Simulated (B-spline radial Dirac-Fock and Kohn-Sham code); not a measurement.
**Auger decay of the K hole in Rf²⁺**

System: Rf²⁺, [Rn] 5f14 7s2 (predicted ground configuration).

The run's input, task.json:

```json
{"items": [{
  "Z": 104,
  "q": 2,
  "cfg": [[1, 0, 2], [2, 0, 2], [2, 1, 6], [3, 0, 2], [3, 1, 6], [3, 2, 10], [4, 0, 2], [4, 1, 6], [4, 2, 10], [4, 3, 14], [5, 0, 2], [5, 1, 6], [5, 2, 10], [5, 3, 14], [6, 0, 2], [6, 1, 6], [7, 0, 2]],
  "A": 267,
  "rrms": 5.9532,
  "do": ["binding", "quiet", "decay"],
  "holes": ["K", "L1", "L2", "L3", "M1", "M2", "M3", "M4", "M5", "N1", "N2", "N3", "N4", "N5", "N6", "N7"]
}]}
```

Command: `python xray_run.py task.json out`

Model: independent-particle radiative and Coulomb Auger rates from relativistic LDA hole-state orbitals, with Dirac-Fock energies. Program: an atomic code on a B-spline grid. Kinetic energies are configuration averages from the vacuum level; the two-hole energies are estimated from single-hole states. The rates lack the Breit term, which in heavy atoms raises K-L1L1 and K-L1L2.

```csv
transition,kinetic energy (eV),width (meV),share (%)
K-L1L1,94425.1,313,11.7
K-L1L2,95427.2,555,20.8
K-L1L3,102597.4,194,7.3
K-L2L3,103523.2,398,14.9
K-L3L3,110676.5,103,3.9
K-L1M1,117455.9,131,4.9
K-L1M2,117891.2,133,5.0
K-L2M1,118442.7,92.9,3.5
K-L2M3,120617.4,88.9,3.3
K-L3M2,125998.8,71.3,2.7
```

The listed channels hold 78 % of the non-radiative rate. Summed by principal shells, of 2.67 eV in all: KLL 59.5 %, KLM 26.0 %, KLN 7.1 %, KMM 2.7 %, KLO 1.9 %, KMN 1.5 %.

Values without a named source are computed, but for edge energies of neutral atoms, which are taken from tables.
